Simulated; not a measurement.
Basis-set extrapolation for `F[SiH](Cl)C(F)(F)F` (PBE0-D4/def2-TZVP geometry, frozen core). Multiplicity 1, RHF reference.

```csv
,def2-TZVPP,def2-QZVPP
HF,-1184.982812,-1185.024121
MP2 correlation,-1.447782,-1.585256
CCSD(T) correlation,-1.523630,not run
```

Energies in hartree. Use E(X) = E(∞) + A·exp(−7.88·√X) for Hartree–Fock and E(X) = E(∞) + B·X^(−2.97) for correlation, with X = 3 and 4, and add CCSD(T) minus MP2 of the smaller set to the MP2 limit.

Problem. What is the CCSD(T) energy at the basis-set limit?

Solution. HF limit: -1185.024121 + (-0.041309) × 0.13774 = -1185.02981. MP2 limit: -1.585256 + (-0.137474) × 0.74074 = -1.68709. Higher-order term: -1.523630 − (-1.447782) = -0.07585. Total: -1186.79275 hartree, 751.7 kJ/mol below CCSD(T)/def2-TZVPP.

Wall times of runs on this molecule (8 atoms): PBE0-D4/def2-TZVPP single point, 4.1 s; CCSD(T)/def2-TZVPP single point, 5.8 min. They ran on 4 threads (processor not recorded). The program was a development build.
